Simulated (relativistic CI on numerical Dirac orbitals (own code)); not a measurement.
Pu XLIII: q coefficients

Computed by Dirac-Coulomb-Breit CI, separate exchange-only KLI orbitals for each configuration, derivatives by finite differences, unscaled Slater integrals, QED left out (own radial code, finite nucleus).

Configuration list (outside the closed core [Kr] 4d10): 4f6, 4f5.5s, 4f4.5s2. Levels of other configurations are missing.

With x = (α/α₀)² − 1 an excitation energy changes as ω = ω₀ + qx; K = 2q/ω₀ is the relative enhancement. Terms are leading LS components, so labels can repeat.

Lowest level 4f6 5D_0.

```tsv
Level	ω₀ (cm⁻¹)	q (cm⁻¹)
4f6 5D_1	87231	117000
4f6 7F_2	136916	152800
4f6 3H_6	152266	110700
4f6 7F_3	162820	154700
4f6 7F_4	179939	156400
4f6 5G_5	185369	149600
4f6 7F_0	199744	227800
4f6 3F_2	224698	189900
4f6 5G_6	232349	229200
4f6 7F_3	241435	212600
4f6 7F_1	247640	247100
4f6 7F_4	256986	221600
4f6 5L_7	259564	220200
4f6 7F_5	262237	228600
4f6 5D_2	276555	240600
4f6 3M_10	277545	214600
4f6 3H_5	279862	214400
4f6 5L_8	283686	224200
4f6 3F_3	289503	234000
4f6 5H_4	291260	233200
4f6 5G_2	296819	230700
4f6 5H_6	298472	248600
4f6 3M_9	300036	229700
```

At this charge energies of transitions that change n are usually good to better than 1 %, and those within a shell (Δn = 0) to a few per cent.

Task: Which transition from the lowest level has the largest |K|?

Result: 4f6 5D_1 at 87231 cm⁻¹, K = 2.68.
